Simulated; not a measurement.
Consider the formal exchange of groups at a C–Zn bond: `C[CH2][Zn][NH2]` + `[NH2][GaH2]` → `C[CH2][GaH][NH2]` + `[NH2][ZnH]`.

Gas-phase electronic energies from the program, PBE0-D4/def2-TZVP geometries. CBS: MP2 limit from def2 TZ/QZ plus the TZ coupled-cluster correction, frozen cores. Functionals use def2-TZVPP. For Ga outer-core shells are correlated without core-valence functions, which leaves a few kJ/mol of doubt a bond. Scalar relativity is left out up to krypton. One conformer a species, not always the lowest.

```
             level  ΔE (kcal/mol)  difference from CCSD(T)/CBS
       LDA (SPW92)           -2.2                          1.2
            PBE-D4           -2.3                          1.1
         revPBE-D4           -2.8                          0.6
           PBE0-D4           -2.9                          0.5
          PBE-QIDH           -2.7                          0.7
              BLYP           -1.0                          2.4
            r2SCAN           -2.4                          1.0
           r2SCANh           -2.6                          0.8
           r2SCAN0           -2.9                          0.5
             BHLYP           -2.6                          0.8
           LC-ωPBE           -2.5                          0.9
RPA@PBE/def2-TZVPP           -2.9                          0.5
      MP2/def2-SVP           -0.9                          2.5
   CCSD/def2-TZVPP           -3.3                          0.1
    MP2/def2-QZVPP           -2.7                          0.7
SCS-MP2/def2-QZVPP           -2.7                          0.7
       CCSD(T)/CBS           -3.4                            0
```

Task: What do rigid-rotor, harmonic-oscillator terms from PBE0-D4/def2-TZVP frequencies (298.15 K, 1 bar) make of the CCSD(T)/CBS value? (Estimate.)

Result: the program gave: ΔZPE = -0.1 kcal/mol, ΔH = -3.6 kcal/mol, ΔS = -4 J/(mol·K), ΔG = -3.3 kcal/mol.

Largest T1 diagnostic among the species: 0.016.

Leaving LDA and LC-ωPBE aside and taking each functional with its dispersion term where it has one, the values, not all of them listed here, spread over 1.5 kcal/mol, from BHLYP-D4 to B2PLYP. The D4 term adds −1.3 kcal/mol with B3LYP and −0.7 kcal/mol with PBE0; it sums over pairs of atoms, weighted by their polarisabilities, and B3LYP, whose exchange is more repulsive, gets the larger term. From BLYP to BHLYP (50 % exact exchange), in def2-TZVPP and without D4, ΔE moves by −1.5 kcal/mol.

B3LYP here is the variant with VWN-RPA as its local correlation; programs differ in this.

Wall times of runs on species here (5 to 12 atoms): revPBE-D4/def2-TZVPP single point (4 runs), 0.35 to 2.4 s each on 2 to 4 threads; LC-wPBE/def2-TZVPP single point (3 runs), 0.45 to 3 s each on 2 to 4 threads; BHLYP-D4/def2-TZVPP single point (4 runs), 0.45 to 3.7 s each on 2 to 4 threads; PBE0-D4/def2-TZVP relaxation (4 runs), 2.3 to 53 s each on 2 to 4 threads; CCSD(T)/def2-QZVPP single point, 34 s on 4 threads; CCSD(T)/def2-TZVPP single point (2 runs), 2.7 s to 3.2 min each on 4 threads. They ran on AMD EPYC 9R45 or Arm Neoverse V1 (where recorded). Some hosts were shared, and the program was a development build.
